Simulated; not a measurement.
Valence configurations of Bh II (all share [Rn]). All-electron calculation, Dirac Kohn-Sham, PBE, spin-unpolarised, spherical densities, point nucleus; open shells fill j = l - 1/2 first. Program: a radial shooting solver on a logarithmic mesh with Libxc functionals. Energies are relative to 5f14 6d4 7s2; eigenvalues in eV.

valence,E (eV),e(5f5/2),e(5f7/2),e(6d3/2),e(6d5/2),e(7p1/2)
5f14 6d4 7s2,0.000,-46.310,-42.232,-13.527,-,-
5f14 6d5 7s1,3.120,-44.833,-40.757,-12.588,-10.868,-
5f13.5 6d4.5 7s2,15.843,-49.351,-45.209,-14.253,-12.339,-
5f14 6d5 7p1,8.853,-45.969,-41.893,-13.509,-11.743,-9.027
5f12 6d6 7s2,70.519,-58.495,-54.160,-16.361,-14.109,-
5f13 6d5 7s2,32.873,-52.395,-48.189,-14.966,-12.938,-
5f14 6d3 7s2 7p1,5.219,-49.527,-45.442,-15.705,-,-9.933
5f13 6d4.5 7s2 7p0.5,34.879,-53.819,-49.611,-15.982,-13.891,-9.657
5f14 6d6,6.501,-43.488,-39.414,-11.733,-10.089,-
5f13 6d4 7s2 7p1,37.108,-55.261,-51.050,-16.999,-,-10.160

NIST lists [Rn] 5f14 6d4 7s2 as the ground configuration; this level of theory agrees among the configurations tried. The energies are those of spherical spin-averaged densities, not of single terms.

Timing: 10 timed runs behind this took 0.31 to 0.33 s of wall time each (median 0.32 s), on one thread (processor not recorded).
